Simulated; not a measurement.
Geometry optimisation, RKS PBE0-D4/def2-SVP.

input.yaml

```yaml
crystal:
  periodic: [false, false, false]
  atoms:
    - { symbol: Mo, position_ang: [0.0, 0.0, 0.0] }
    - { symbol: F, position_ang: [0.0, 0.0, 2.12] }
    - { symbol: Cl, position_ang: [2.31, 0.0, 0.0] }
    - { symbol: Cl, position_ang: [0.0, 2.31, 0.0] }
    - { symbol: Cl, position_ang: [-2.31, 0.0, 0.0] }
    - { symbol: F, position_ang: [0.0, -1.77, 0.0] }
    - { symbol: Cl, position_ang: [0.0, 0.0, -2.31] }
    - { symbol: H, position_ang: [1.2749, 1.3281, 0.6117] }
    - { symbol: H, position_ang: [0.946, 0.9855, 1.5824] }
basis:
  gaussian: { orbitals: def2-SVP }
hamiltonian:
  xc: pbe0
  dispersion: d4
relax:
  f_tol: 0.15
  max_steps: 25
  restrain:
    - { distance: [0, 7], at: 1.64, k: 30.0 }
    - { distance: [8, 1], at: 0.92, k: 30.0 }
    - { distance: [0, 1], at: 2.97, k: 30.0 }
    - { distance: [8, 7], at: 1.86, k: 30.0 }
output:
  orbitals: {}
```

Command:

```bash
$ dft run input.yaml --threads 4 --pin off --max-ram 5120MiB --backend cpu --events-out ev --progress --plain --runs-dir out
```

Where does it end, and by what steps?

The run ended unconverged. The restraints hold the end off the free minimum; the threshold counts their pulls, which the force column leaves out. Restrained pairs: Mo1–H8 (1.94 → 1.65 Å), F2–H9 (1.47 → 0.93 Å), Mo1–F2 (2.12 → 2.97 Å), H8–H9 (1.08 → 1.87 Å). After 24 steps the energy has fallen by 3.296 eV (the restraints' own energy left out); H9 moved furthest, 1.32 Å.

```csv
step,energy less start (eV),largest force component (eV/Å),accepted
0,0.0000,2.996,yes
1,-0.6674,3.170,yes
2,-1.7767,2.437,yes
3,-2.3137,2.019,yes
4,-2.5343,1.459,yes
5,-2.2386,2.798,no
6,-2.6419,0.721,yes
7,-2.7103,0.643,yes
8,-2.8253,0.613,yes
9,-2.9215,1.587,yes
10,-3.0523,0.873,yes
11,-3.1489,0.456,yes
12,-3.1849,0.745,yes
13,-3.2365,0.283,yes
14,-3.2455,0.273,yes
15,-3.2565,0.261,yes
16,-3.0983,2.923,no
17,-3.2532,0.258,no
18,-3.2622,0.279,yes
19,-3.2695,0.423,yes
20,-3.2774,0.301,yes
21,-3.2056,2.505,no
22,-3.2883,0.292,yes
23,-3.2918,0.827,no
24,-3.2961,0.316,yes
```

```xyz
9
Properties=species:S:1:pos:R:3
Mo -0.081 0.276 -0.395
F 0.335 0.665 2.518
Cl 2.382 0.271 -0.531
Cl -0.262 2.497 -0.279
Cl -2.332 -0.050 -0.265
F 0.133 -1.237 0.637
Cl 0.149 -0.149 -2.577
H 1.137 0.704 0.630
H 0.758 -0.123 2.267
```

The run took 74 s on 4 threads of Intel(R) Xeon(R) Platinum 8488C (Sapphire Rapids), with other jobs on the host, peak memory 0.51 GiB.
